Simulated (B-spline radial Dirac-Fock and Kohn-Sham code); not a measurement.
Bk⁷⁺: non-radiative channels of the 4f5/2 vacancy

System: the Bk⁷⁺ ion, 1s2 2s2 2p6 3s2 3p6 3d10 4s2 4p6 4d10 4f14 5s2 5p6 5d10 5f4 6s2 6p6.

Method: independent-particle rates on relativistic LDA orbitals of the hole state (multipoles up to L = 3, Coulomb Auger matrix elements, transition energies from Dirac-Fock). Computed with an atomic code on a B-spline grid. Kinetic energies are configuration averages from the vacuum level; the two-hole energies are estimated from single-hole states.

```csv
transition,kinetic energy (eV),width (meV),share (%)
N6-O3O5,8.46,33.1,11.3
N6-O2O6,55.10,24.3,8.3
N6-O2P3,57.84,7.52,2.6
N6-O4O5,125.7,11.1,3.8
N6-O3O6,134.3,38.4,13.1
N6-O4O6,254.0,34.8,11.9
N6-O5O6,265.5,51.9,17.7
N6-O6O6,391.9,7.73,2.6
N6-O6P3,393.2,7.91,2.7
N6-O6O7,393.8,12.9,4.4
```

Channels within a few eV of threshold rest on estimated energies and may be closed in reality. The listed channels hold 78 % of the non-radiative rate. Summed by principal shells, of 0.293 eV in all: NOO 80.1 %, NOP 19.5 %, NPP 0.3 %.
